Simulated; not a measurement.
All-electron atom: Ba IV in [Kr] 4d9 5s2 5p5 6s1 (not the ground configuration).

Calculated with a radial shooting solver on a logarithmic mesh with Libxc functionals: Dirac Kohn-Sham, XLYP, spin-unpolarised, spherical densities, finite nucleus; open shells fill j = l - 1/2 first; Fermi nuclear charge, rms radius 4.8378 fm.

Energy parts (hartree):
| part | energy |
|---|---|
| total | -8134.8280 |
| kinetic | 8684.6016 |
| electron-nucleus | -19706.8024 |
| Hartree | 3085.3629 |
| exchange-correlation | -197.9901 |

Orbitals (lengths in bohr, moments of r in powers of bohr):
orbital  occ.  eigenvalue (hartree)      <r^4>      <r^2>  small-component weight
1s1/2       2             -1369.924  2.074e-06  0.0008883                4.28e-02
2s1/2       2             -217.8070  0.0003456    0.01415                9.24e-03
2p1/2       2             -205.2813  0.0002187    0.01041                9.27e-03
2p3/2       4             -191.2453  0.0002684    0.01168                8.75e-03
3s1/2       2             -47.19803    0.01437    0.09728                2.79e-03
3p1/2       2             -41.94019    0.01349    0.09206                2.74e-03
3p3/2       4             -39.22552    0.01577    0.09979                2.59e-03
3d3/2       4             -29.99888    0.01234    0.08250                2.47e-03
3d5/2       6             -29.41980    0.01295    0.08471                2.43e-03
4s1/2       2             -10.41534     0.3734     0.5067                8.53e-04
4p1/2       2              -8.49457     0.4423     0.5440                7.91e-04
4p3/2       4              -7.91785     0.5132     0.5861                7.46e-04
4d3/2       4              -4.76924     0.8078     0.7064                6.10e-04
4d5/2       5              -4.66930     0.8465     0.7231                5.98e-04
5s1/2       2              -2.36882      10.37      2.686                2.05e-04
5p1/2       2              -1.82044      15.85      3.283                1.70e-04
5p3/2       3              -1.72397      18.36      3.536                1.60e-04
6s1/2       1              -0.81219      227.2      12.80                5.36e-05

The highest occupied level is 6s1/2 at -22.101 eV. The density falls to 0.001 e/bohr^3 at r = 4.33 bohr.

Cost: the run behind this took 0.12 s of wall time on one thread (processor not recorded).
